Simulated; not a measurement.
Program: an electronic-structure code.

Input:

```yaml
crystal:
  periodic: [false, false, false]
  atoms:
    - { symbol: B, position_ang: [-1.476726, 0.685056, -1.477388] }
    - { symbol: Ga, position_ang: [0.324735, 0.686326, -0.501135] }
    - { symbol: Si, position_ang: [0.853013, -0.857329, 1.28244] }
    - { symbol: H, position_ang: [-1.680107, -0.000927, -2.451479] }
    - { symbol: H, position_ang: [-2.415331, 1.336632, -1.083089] }
    - { symbol: H, position_ang: [1.485935, 1.687621, -0.83994] }
    - { symbol: H, position_ang: [2.020304, -1.707989, 0.888354] }
    - { symbol: H, position_ang: [-0.269238, -1.772894, 1.651157] }
    - { symbol: H, position_ang: [1.246016, -0.102696, 2.513881] }
basis:
  gaussian: { orbitals: def2-SVP }
hamiltonian:
  xc: r2scanh
  dispersion: d4
neb:
  order_check: false
  images: 8
  f_tol: 0.05
  max_iterations: 8
  climbing: false
  final_atoms:
    - { symbol: B, position_ang: [-0.79929718, 0.16331014, -0.58536731] }
    - { symbol: Ga, position_ang: [0.58476095, 1.46275292, -1.14216169] }
    - { symbol: Si, position_ang: [0.12758, -0.86261338, 0.90178018] }
    - { symbol: H, position_ang: [-1.017959, -0.54818387, -1.5512348] }
    - { symbol: H, position_ang: [-1.74360055, 0.80977016, -0.16520404] }
    - { symbol: H, position_ang: [1.79391175, 2.42414076, -1.46376929] }
    - { symbol: H, position_ang: [1.38264415, -1.5652876, 0.46995973] }
    - { symbol: H, position_ang: [-0.77940332, -1.91983148, 1.45156241] }
    - { symbol: H, position_ang: [0.53996418, -0.01025765, 2.06723579] }
  initial_path:
    images:
      - { positions_ang: [[-1.476726, 0.685056, -1.477388], [0.324735, 0.686326, -0.501135], [0.853013, -0.857329, 1.28244], [-1.680107, -0.000927, -2.451479], [-2.415331, 1.336632, -1.083089], [1.485935, 1.687621, -0.83994], [2.020304, -1.707989, 0.888354], [-0.269238, -1.772894, 1.651157], [1.246016, -0.102696, 2.513881]] }
      - { positions_ang: [[-1.36757431, 0.6390894, -1.38402061], [0.35665111, 0.70100055, -0.45303934], [0.74365227, -0.81987631, 1.18960761], [-1.53383842, -0.02871343, -2.36511333], [-2.30062241, 1.26003436, -0.93350203], [1.41617806, 1.594516, -0.83309271], [1.92556682, -1.63114663, 0.7589263], [-0.30613919, -1.75090095, 1.62164672], [1.15472707, -0.010203, 2.38138837]] }
      - { positions_ang: [[-1.25842263, 0.5931228, -1.29065321], [0.38856722, 0.71567511, -0.40494367], [0.63429155, -0.78242362, 1.09677523], [-1.38756984, -0.05649986, -2.27874766], [-2.18591383, 1.18343671, -0.78391506], [1.34642112, 1.50141101, -0.82624542], [1.83082963, -1.55430426, 0.6294986], [-0.34304038, -1.7289079, 1.59213645], [1.06343815, 0.08229, 2.24889575]] }
      - { positions_ang: [[-1.14927094, 0.54715619, -1.19728582], [0.42048334, 0.73034966, -0.35684801], [0.52493082, -0.74497093, 1.00394284], [-1.24130126, -0.08428629, -2.19238199], [-2.07120524, 1.10683907, -0.63432809], [1.27666418, 1.40830601, -0.81939813], [1.73609245, -1.47746189, 0.50007091], [-0.37994156, -1.70691484, 1.56262617], [0.97214922, 0.17478301, 2.11640312]] }
      - { positions_ang: [[-1.04011925, 0.50118959, -1.10391843], [0.45239945, 0.74502422, -0.30875235], [0.41557009, -0.70751823, 0.91111045], [-1.09503268, -0.11207272, -2.10601632], [-1.95649665, 1.03024142, -0.48474112], [1.20690723, 1.31520102, -0.81255084], [1.64135527, -1.40061952, 0.37064321], [-0.41684275, -1.68492179, 1.53311589], [0.8808603, 0.26727601, 1.9839105]] }
      - { positions_ang: [[-0.96484938, 0.44321783, -1.00480502], [0.48129122, 0.83129388, -0.37997753], [0.33496642, -0.70810539, 0.86881492], [-1.02146068, -0.17287904, -2.00598919], [-1.88185994, 0.97170122, -0.3827539], [1.24112687, 1.39703655, -0.8818652], [1.57050417, -1.3847638, 0.32415496], [-0.47352779, -1.70124818, 1.51093872], [0.80241009, 0.27754693, 1.93428325]] }
      - { positions_ang: [[-0.92346133, 0.37324091, -0.89994559], [0.50715865, 0.98915864, -0.57052357], [0.28311982, -0.74673239, 0.87705623], [-1.02058526, -0.26670525, -1.89230059], [-1.84729509, 0.93121846, -0.32836643], [1.37932309, 1.6538126, -1.02734122], [1.52353917, -1.42989475, 0.36060615], [-0.54999667, -1.755894, 1.49609464], [0.73679862, 0.20559579, 1.96752139]] }
      - { positions_ang: [[-0.88207328, 0.30326398, -0.79508616], [0.53302609, 1.1470234, -0.76106961], [0.23127321, -0.78535939, 0.88529755], [-1.01970984, -0.36053145, -1.77861199], [-1.81273024, 0.89073569, -0.27397897], [1.51751931, 1.91058865, -1.17281725], [1.47657416, -1.4750257, 0.39705734], [-0.62646555, -1.81053983, 1.48125056], [0.67118714, 0.13364464, 2.00075952]] }
      - { positions_ang: [[-0.84068523, 0.23328706, -0.69022674], [0.55889352, 1.30488816, -0.95161565], [0.17942661, -0.82398638, 0.89353887], [-1.01883442, -0.45435766, -1.66492339], [-1.7781654, 0.85025293, -0.2195915], [1.65571553, 2.16736471, -1.31829327], [1.42960916, -1.52015665, 0.43350854], [-0.70293443, -1.86518566, 1.46640649], [0.60557566, 0.06169349, 2.03399766]] }
      - { positions_ang: [[-0.79929718, 0.16331014, -0.58536731], [0.58476095, 1.46275292, -1.14216169], [0.12758, -0.86261338, 0.90178018], [-1.017959, -0.54818387, -1.5512348], [-1.74360055, 0.80977016, -0.16520404], [1.79391175, 2.42414076, -1.46376929], [1.38264415, -1.5652876, 0.46995973], [-0.77940332, -1.91983148, 1.45156241], [0.53996418, -0.01025765, 2.06723579]] }
  spring: -5.0
```

Run as:

```bash
$ dft run input.yaml --threads 2 --pin off --max-ram 3072MiB --backend cpu --events-out ev --progress --plain --runs-dir out
```

Question: Does this input run?

Answer: The input was rejected before any iteration.

```
Error: invalid value for `neb.spring`: must be finite and > 0; got -5 eV/Å²
```

Timing: the r2SCANh-D4/def2-SVP path search behind this (9 atoms in its input) lasted 0.02 s of wall time on 2 threads of Arm Neoverse V2. The host was shared with other jobs. The program was a development build.
